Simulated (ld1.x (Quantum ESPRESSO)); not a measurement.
## Pseudopotential generation for Np (Z = 93): ultrasoft, PBEsol, scalar-relativistic.

- Element: neptunium (Np)
- Generator: ld1.x (Quantum ESPRESSO) 7.5
- Type: ultrasoft
- Functional: PBEsol
- Relativity: scalar-relativistic
- Frozen core: [Xe] 4f14
- Valence charge: 25
- Reference configuration: 5d10 5f4 6s2 6p6 6d1 7s2 7p0
- Partial waves: 6s (bound): rcut 1.80, rcutus 2.20 bohr; 7s (bound): rcut 1.80, rcutus 2.20 bohr; 6p (bound): rcut 2.45, rcutus 3.40 bohr; 7p (bound, empty): rcut 2.45, rcutus 3.40 bohr; 5d (bound): rcut 1.10, rcutus 1.25 bohr; 6d (bound): rcut 1.10, rcutus 1.25 bohr; 5f (bound): rcut 1.30, rcutus 1.70 bohr; 5f channel at 0.6 Ry: rcut 1.30, rcutus 1.70 bohr
- Local potential: all-electron potential smoothed inside 2.85 bohr (lloc = -1)
- Core correction: Bessel-smoothed model core inside 0.65 bohr
- Augmentation charge: PSQ, inside the norm-conserving radii

Poles of the logarithmic derivatives, all-electron (AE) and pseudo (PS). s: poles at -3.6, 0.8 (AE) and -3.6, 0.8 (PS) Ry. p: poles at -1.7, 2.0 (AE) and -1.7, -0.9, 1.5 (PS) Ry. d: poles at 0.3, 3.8 (AE) and 0.3, 4.0 (PS) Ry. f: poles at -0.3, 2.4 (AE) and -0.3, 2.4 (PS) Ry. Test radius 3.71 bohr.

- Configuration tests: test run stopped at test 1 of 7 (negative rho)
- Lowest eigenvalue of the overlap operator: -0.83 (p channel); it is negative, so in a basis up to 400 Ry S is not positive definite and the file is unfit for use
- Density cutoff estimated by the generator: 505 Ry

The ghost test of this file was not conclusive. Its overlap operator is not positive definite in a basis up to 400 Ry (lowest eigenvalue s -0.02, p -0.83), so the file is unfit for use: the generalised eigenproblem breaks down once the basis is large enough, and its test numbers describe a broken file.

The run behind this took 3 s on one thread (processor not recorded).
